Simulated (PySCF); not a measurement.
GaClBr₂, SMILES [Cl][Ga]([Br])[Br]. Atoms are numbered in the order given.

```xyz
4

Ga     0.0000     0.0000     0.3579
Cl     0.0000     0.0000     2.4988
Br     0.0000     1.9825    -0.7654
Br     0.0000    -1.9825    -0.7654
```

Geometry: B3LYP-D3(BJ)/def2-SVP.

The numbers are results of PBE/def2-TZVP in PySCF, not measurements.

ESP charges are fitted to the potential on shells at 1.4 to 2.0 van der Waals radii. Atomic charges (e):

```json
[
 {"atom": "Ga1", "ESP fit": "0.38", "meta-Löwdin": "0.57", "IAO": "___"},
 {"atom": "Cl2", "ESP fit": "-0.15", "meta-Löwdin": "-0.22", "IAO": "___"},
 {"atom": "Br3", "ESP fit": "-0.11", "meta-Löwdin": "-0.18", "IAO": "___"},
 {"atom": "Br4", "ESP fit": "-0.11", "meta-Löwdin": "-0.18", "IAO": "___"}
]
```

**Question.** Some entries are withheld; supply them. (An estimate is asked for; the answer gives what the named calculation found.)

**Answer.** 
- Ga1, IAO: 0.59
- Cl2, IAO: -0.25
- Br3, IAO: -0.17
- Br4, IAO: -0.17
